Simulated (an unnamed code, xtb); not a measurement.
One start relaxed at several levels (xtb for GFN2-xTB, else the unnamed code in def2-TZVP; the unnamed code runs restricted): C3H10Si, drawn as CC(C)[SiH3].

```xyz
14

Si    -0.3635     1.1609    -1.1433
C     -0.8495    -0.2558     1.2276
C      1.3118    -0.7564     0.0322
C     -0.1695    -0.4134    -0.1334
H      0.2656     0.9792    -2.4598
H     -1.7929     1.4560    -1.3213
H      0.2843     2.2781    -0.4401
H     -1.9300    -0.0346     1.0931
H     -0.3819     0.5683     1.8088
H     -0.7610    -1.1982     1.8090
H      1.4222    -1.7038     0.6015
H      1.7867    -0.8955    -0.9627
H      1.8453     0.0525     0.5770
H     -0.6675    -1.2375    -0.6885
```
Charge 0, spin multiplicity 1.

Bonds are judged by distance (1.2 times the sum of covalent radii, 1.32 for bridging hydrogen, 1.5 where pieces are held stiffly; atoms across a flat four-ring of two O, N, S or halogen bridges, and doubly bridged s-block atoms, are not joined).

```csv
level,first stationary point,lowering from it (kcal/mol),final structure,point group,C–C bonds (Å),C–Si bonds (Å),C–H bonds (Å),lowest mode (cm⁻¹),"rough cost (core-s, shared machine)"
GFN2-xTB,minimum,0.0,same bonds,Cs,1.527,1.909,1.088 to 1.096,115,-
PBE,minimum,0.0,same bonds,Cs,1.536,1.898,1.100 to 1.106,134,500
PBE0,minimum,0.0,same bonds,Cs,1.527,…,…,…,800
```

**Question.** Estimate the withheld PBE0 entries.

**Answer.** 
- PBE0, C–Si bonds (Å): 1.885
- PBE0, C–H bonds (Å): 1.093 to 1.098
- PBE0, lowest mode (cm⁻¹): 137

GFN2-xTB: Another start of this set ends 0.39 kcal/mol lower at this level (CCC[SiH3]; Cs).
PBE: Another start of this set ends 23.7 kcal/mol lower at this level (C[SiH](C)C; C3v).
PBE0: Another start of this set ends 23.8 kcal/mol lower at this level (C[SiH](C)C; C3v).
